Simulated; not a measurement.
Values are calculated unless marked as measured or tabulated.
Q: Isoelectronic series with 16 electrons, all held in the configuration [Ne] 3s2 3p4, which need not be the ground one along the series. Code: a radial shooting solver on a logarithmic mesh with Libxc functionals. Model: scalar-relativistic Kohn-Sham, r2SCAN, spin-polarised, spherical densities, finite nucleus; open shells are filled with parallel spins first (spin-orbit coupling, left out, can overturn this in heavy ions); meta-GGA in the generalised Kohn-Sham scheme; Fermi nuclear charge, rms radius of each element as measured or else 0.836 A^(1/3) + 0.57 fm. Total energies (hartree) and mean radii <r> (bohr):

ion     E (hartree)  3p down   3p up  3s down
Sr22+   -2879.99319   0.4234  0.4221   0.4329
Pd30+   -4384.22763   0.3302  0.3294   0.3394
Xe38+   -6231.63010   0.2700  0.2695   0.2777
Sm46+    -8442.7601   0.2277  0.2274   0.2337
Yb54+   -11044.4044   0.1963  0.1961   0.2004
Pt62+   -14071.6367   0.1720  0.1718   0.1741
Rn70+   -17570.4178   0.1526  0.1524   0.1528
Pu78+   -21603.2051   0.1366  0.1365   0.1348
Ds94+   -31656.1565   0.1119  0.1118   0.1057
Og102+  -37983.5600   0.1020  0.1020  0.09335

Estimate the row of No86+.

A: E (hartree) -26258.0472; 3p down 0.1233; 3p up 0.1232; 3s down 0.1193.

Cost: 11 timed runs behind this took 0.09 to 0.1 s of wall time each (median 0.09 s), on one thread (processor not recorded).
